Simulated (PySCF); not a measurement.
FGaH4O3, neutral, multiplicity 1. Atoms are numbered in the order given.

```xyz
9

Ga     0.1518    -0.1189    -0.1242
F      1.2455     1.2075     0.3295
O      0.6391    -1.7983     0.2430
H      1.4081    -1.8469     0.8252
O     -1.0379     0.2260    -1.4340
H     -1.1244    -0.4682    -2.0980
O     -1.2729     0.6652     1.2098
H     -1.9513     0.8750     0.5401
H     -0.8730     1.5141     1.4664
```

Coordinates come from a B3LYP-D3(BJ)/def2-SVP optimisation. One conformer was computed; it need not be the lowest.

Computed with PBE/def2-TZVP (PySCF).

The total energy comes out as -2252.43071 hartree and the highest occupied level comes out as -6.92 eV. The lowest empty level is -1.51 eV and the orbital gap is 5.41 eV. The dipole moment is 2.14 D, the quadrupole, principal values (traceless, Buckingham form, about the centre of nuclear charge) is -12.09, 2.64, 9.45 D·Å and the mean static polarisability is 40.7 bohr³ (6.03 Å³). The polarisability, principal values is 35.9, 41.5, 44.8 bohr³.
